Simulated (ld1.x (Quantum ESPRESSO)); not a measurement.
What one change does to a pseudopotential (Bk (Z = 97), TM)

```json
{
  "Element": "berkelium (Bk)",
  "Generator": "ld1.x (Quantum ESPRESSO) 7.5",
  "Type": "norm-conserving Troullier–Martins (Kleinman–Bylander form)",
  "Functional": "PBEsol",
  "Relativity": "scalar-relativistic",
  "Frozen core": "[Rn]",
  "Valence charge": "11",
  "Reference configuration": "5f9 6d0 7s1.5 7p0 (charge +0.5)",
  "Partial waves": "7p (bound, empty): rc 3.35 bohr; 6d (bound, empty): rc 4.20 bohr; 5f (bound): rc 1.00 bohr; 7s (bound): rc 2.55 bohr",
  "Local potential": "the s channel",
  "Core correction": "none"
}
```

Change: core correction a·sin(br)/r model core inside 0.66 bohr.

Cutoffs: the cutoffs (Ry, on a coarse ladder) from which the occupation-weighted sum of valence levels, in a spherical-Bessel basis at the reference potential, stays within 10 and 1 mRy of its value at 400 Ry; they do not see the model core or the augmentation charge, which bear on the density cutoff. Errors are all-electron minus pseudo energies relative to the spin-unpolarised reference configuration.

Predict the effect on cutoff, ghosts and configuration errors.

The potential gets neither clearly harder nor softer (200 Ry and 230 Ry → 200 Ry and 230 Ry); of the 7 tests that both files solve, the error grows in 2 and shrinks in 4 by more than 15 % and 0.3 meV (median size 83.4 → 31.3 meV); neither file shows a bound ghost at the reference potential, the only one tested. A model core, the more so a compact one, raises the density cutoff, which this test does not measure.

| quantity | base | changed |
| --- | --- | --- |
| cutoff, loose | 200 Ry | 200 Ry |
| cutoff, tight | 230 Ry | 230 Ry |
| bound ghosts | none | none |
| error for 5f9 6d0 7s2 7p0, meV [ΔE -2.61 eV] | +4.5 | +1.5 |
| error for 5f9 6d0 7s1 7p0, meV [ΔE 3.93 eV] | +3.9 | -6.0 |
| error for 5f9 6d0 7s0 7p0, meV [ΔE 16.03 eV] | +179 | -71 |
| error for 5f9 6d0 7s1 7p1, meV [ΔE 0.61 eV] | +7.6 | -4.1 |
| error for 5f8 6d1 7s1 7p0, meV [ΔE 8.88 eV] | -599 | -681 |
| error for 5f9 6d0 7s0 7p1, meV [ΔE 8.15 eV] | +83 | -31 |
| error for 5f7 6d0 7s0 7p0, meV [ΔE 80.30 eV] | -4614 | -5777 |
| s: phases at 4.57 bohr within 0.05 rad from the reference energy up to (Ry; the scan ends near 5) | 0.4 | 0.4 |
| p: phases at 4.57 bohr within 0.05 rad from the reference energy up to (Ry; the scan ends near 5) | 0.8 | 0.8 |
| d: phases at 4.57 bohr within 0.05 rad from the reference energy up to (Ry; the scan ends near 5) | 0.5 | 0.5 |
| f: phases at 4.57 bohr within 0.05 rad from the reference energy up to (Ry; the scan ends near 5) | n/a | n/a |

Base: These tests converged, but a pseudo level misses the all-electron one widely, so the file describes the atom poorly there or has found another state: 5f7 6d0 7s0 7p0: 5f by 5.1 eV (a node warning on the way). Changed file: These tests converged, but a pseudo level misses the all-electron one widely, so the file describes the atom poorly there or has found another state: 5f7 6d0 7s0 7p0: 5f by 5.9 eV (a node warning on the way).

Run times: of two timed runs behind this, the shorter took 2.6 s of wall time and the longer 7.4 s, on one thread (processor not recorded).
